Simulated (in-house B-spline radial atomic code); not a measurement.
# Ionising Sg⁹⁰⁺ with different functionals

Computed with a radial B-spline atomic code at the basis-set limit: scalar-relativistic (spin-free X2C) Hamiltonian, Fermi nucleus of rms radius 5.96664 fm, spin-polarised at highest spin, spherical fractional occupations for the functionals. The ionisation energy is the difference of two self-consistent energies, [Ne] 3s2 3p4 → [Ne] 3s2 3p3, without Breit or QED terms; ε is the level of the shell that loses the electron (its least bound occupied spin orbital). There is no spin-orbit coupling in this Hamiltonian.

Hybrids are left out here: with spherical fractional occupations of an open shell their exact exchange keeps a self-interaction that integer-occupation calculations don't have.

```
  method      rung  ΔSCF (eV)  -ε(3p) (eV)
LDA VWN5       LDA          ?            ?
    BP86       GGA    14591.9      14498.3
   M06-L  meta-GGA          ?            ?
    SCAN  meta-GGA    14585.0      14495.5
```

(1) What does M06-L give?

(2) What does LDA VWN5 give?

(3) Among the functionals, which spreads more, the ΔSCF values or the orbital energies?

(4) How do they compare with the NIST value?

Answers

(1) ΔSCF 14581.5 eV, and -ε(3p) = 14491.0 eV.

(2) ΔSCF 14588.1 eV, and -ε(3p) = 14494.0 eV.

(3) The ΔSCF values: ΔSCF values span about 10.5 eV and the orbital energies 7.2 eV.

(4) NIST lists 14000 eV ± 300 (tabulated theory, ground level to ground level). Errors run from +581.5 to +591.9 eV; all lie within about twice that uncertainty, so the table can't rank the methods.

Timing: 4 timed runs behind this took 0.1 to 0.21 s of wall time each, on one thread (processor not recorded).
